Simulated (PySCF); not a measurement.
## Spinor energies of No(85+) (nobelium, charge +85)

Start: [Ne] 3s2 3p5; 3p1/2 filled at m_j = -1/2, +1/2; 3p3/2 filled at m_j = -1/2, +1/2, +3/2. Calculated with PySCF 2.14 in an uncontracted even-tempered set (17 s from 37 bohr⁻², ratio 2.4; 15 p from 48 bohr⁻², ratio 2.4; 4 d from 170 bohr⁻², ratio 2.6; 4 f from 250 bohr⁻², ratio 2.6): generalised Hartree-Fock with the X2C-1e Hamiltonian and a Gaussian nucleus; one run each with spin-orbit coupling (SO) switched off, then screened by Boettger's factors.

```
spinor shell  electrons  ε, spin-free (eV)  ε, screened SO (eV)  weight of nominal j (screened SO)  rms radius, screened SO (bohr)
       1s1/2          2          -158521.0            -158362.1                              1.000                          0.0129
       2s1/2          2           -37442.0             -37390.3                              1.000                          0.0520
       2p1/2          2           -31534.0             -36503.1                              1.000                          0.0431
       2p3/2          4           -31534.0             -29916.3                              1.000                          0.0536
       3s1/2          2           -14753.4             -14737.1                              1.000                           0.128
       3p1/2          2           -13066.7             -14389.4                              1.000                           0.120
       3p3/2          3           -13066.7             -12616.8                              1.000                           0.138
```

| quantity | spin-free | screened SO |
| --- | --- | --- |
| E (hartree) | -26734.02048 | -26920.14727 |
| M_J | 3/2 | 3/2 |
| ⟨J²⟩ | 3.750 | 3.750 |
| ⟨L²⟩ | 2.000 | 2.214 |
| ⟨S²⟩ | 0.750 | 0.965 |

Each row is a mean over spinors that exchange with the open shell spreads, by up to 42.004 eV (3s1/2).

Breit and QED terms are absent; they matter most for the inner s and p1/2 levels.

Densities and radii are taken from the X2C orbitals without a picture-change correction, which distorts them close to the nucleus.

Without spin-orbit coupling the j labels of p, d and f shells carry no meaning; the spin-free column gives the mean over the occupied spinors of each nl shell.

Time and hardware: two timed runs behind this took 4.7 s of wall time each, on one thread of Arm Neoverse V1. The hosts were shared with other jobs. Work shared with other runs, such as the integrals, isn't counted.
